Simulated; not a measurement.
C6H10MnO6 (relaxed from a model of cis-Mn(H2O)2(malonaldehydate)2, whose bonding it doesn't keep). Total charge 0; quartet. Geometry r2SCAN-D4/def2-SVP; atoms count from 1.

```csv
atom,x (Å),y (Å),z (Å)
Mn1,0.3242,-0.3401,-0.2482
O2,-1.6166,2.0313,1.2528
H3,-1.5314,2.3985,0.3597
H4,-0.6817,1.7967,1.4349
O5,-1.7920,-0.4625,0.3817
H6,-1.9309,0.4391,0.7904
H7,-1.9837,-1.1062,1.0764
O8,0.7583,0.6449,1.3283
C9,1.2704,0.1822,2.4277
C10,1.5891,-1.1542,2.6606
C11,1.3830,-2.1489,1.6932
O12,0.8764,-1.9566,0.5280
H13,1.4612,0.9334,3.2123
H14,2.0281,-1.4326,3.6211
H15,1.6729,-3.1903,1.9177
O16,-0.0613,1.3347,-1.0723
C17,-0.3059,1.5464,-2.3199
C18,-0.3457,0.5712,-3.3170
C19,-0.1028,-0.7810,-3.0379
O20,0.1583,-1.2680,-1.8842
H21,-0.4859,2.6013,-2.5940
H22,-0.5579,0.8721,-4.3448
H23,-0.1262,-1.5116,-3.8665
```

The charge 0 quartet is spin-contaminated (final ⟨S²⟩ up to 4.08, 3.75 for a pure state). In the quartet geometry the species has come apart into loosely held pieces. The name describes the sextet; other states may take another shape. At PBE0-D4/def2-TZVP a sextet of charge 0 lies 1.10 eV below the quartet, each at its own geometry.

Estimate the Mulliken populations from the PBE0/def2-TZVP orbitals of the program.


```tsv
atom	charge (e)	spin (α − β)	d electrons
Mn1	0.75	3.44	5.38
O2	-0.64	0.00	–
H3	0.34	0.00	–
H4	0.35	0.00	–
O5	-0.60	0.02	–
H6	0.36	0.00	–
H7	0.34	0.00	–
O8	-0.49	-0.02	–
C9	0.15	-0.18	–
C10	-0.27	0.09	–
C11	0.13	-0.18	–
O12	-0.38	-0.01	–
H13	0.12	0.01	–
H14	0.13	0.00	–
H15	0.12	0.01	–
O16	-0.45	-0.01	–
C17	0.17	-0.12	–
C18	-0.29	0.07	–
C19	0.17	-0.12	–
O20	-0.39	-0.01	–
H21	0.12	0.00	–
H22	0.13	0.00	–
H23	0.12	0.00	–
```
Mulliken values depend strongly on the basis.

Where does the spin sit?

Summed by element: Mn 3.44, O -0.03, H 0.02, C -0.44, of 3 unpaired in all. Largest on single atoms: Mn1 3.44, C11 -0.18, C9 -0.18.

And the Mayer bond orders between heavy atoms (over 0.3)?

Mn1–O8 0.58 (1.91 Å); Mn1–O12 0.68 (1.88 Å); Mn1–O16 0.60 (1.91 Å); Mn1–O20 0.65 (1.89 Å); O8–C9 1.29 (1.30 Å); C9–C10 1.44 (1.39 Å); C10–C11 1.36 (1.40 Å); C11–O12 1.39 (1.29 Å); O16–C17 1.36 (1.29 Å); C17–C18 1.43 (1.40 Å); C18–C19 1.37 (1.40 Å); C19–O20 1.42 (1.28 Å).
